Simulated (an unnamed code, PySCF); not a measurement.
Energy difference 2 R1 → P1, each structure at its B3LYP-D3(BJ)/def2-TZVP stationary point, reached from a drawn start (curvature not checked).
R1: Br2Zn (SMILES [Br][Zn][Br]), charge 0, multiplicity 1.
P1: Br4Zn2 (SMILES [Br][Zn]1<-[Br][Zn]([Br])<-[Br]1), charge 0, multiplicity 1.

P less R. No zero-point or thermal terms; no spin–orbit coupling. One arrangement of each flexible species, with no search for the lowest.

Cores are frozen in the correlated methods. In cc and def2 sets filled d and f shells under p-block atoms count as core.

The values were computed with the unnamed code with Gaussian orbitals; PySCF for the D3/D4 terms. No computed number here is a measurement.

```
level                     reaction energy (kcal/mol)
------------------------  --------------------------
HF/def2-QZVPP                                 -15.92
revPBE-D3(BJ)/def2-TZVPP                      -21.37
revPBE-D4/def2-TZVPP                          -21.17
r2SCAN/def2-TZVPP                             -23.36
PBE0/def2-TZVPP                               -20.73
PBE0-D4/def2-TZVPP                            -24.00
BHLYP/def2-TZVPP                              -18.31
BHLYP-D3(BJ)/def2-TZVPP                          ___
MP2/def2-QZVPP                                   ___
```

Problem. What belongs in the gaps?

Solution. 
- BHLYP-D3(BJ)/def2-TZVPP, reaction energy (kcal/mol): -24.78
- MP2/def2-QZVPP, reaction energy (kcal/mol): -22.54
